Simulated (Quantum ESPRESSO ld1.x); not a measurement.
Results of a calculation; reference values are marked as such.
Task: Successive ionisation energies (eV) of one element, from differences of total energies of ions in their ground configurations, starting at charge 88: 14793.2, 15266.4, 15451.3, 30997, 31482, 31969, 32457, 39517, 40158, 41097, 41568, 162638, 164916. Level of theory: Dirac Kohn-Sham, relativistic LDA (MacDonald-Vosko exchange, VWN5 correlation), spin-unpolarised, spherical densities, point nucleus; open shells fill j = l - 1/2 first (ld1.x of Quantum ESPRESSO 7.5). Which element is it?

Result: Mendelevium (Z = 101). The first species listed is Md88+ in [Ne] 3s2 3p1, the last Md100+ in 1s1.

Run times: 13 timed runs behind this took 0.54 to 0.62 s of wall time each (median 0.58 s), on one thread of Intel Xeon at 2.6 GHz. The hosts were shared with other jobs, which can slow a run.
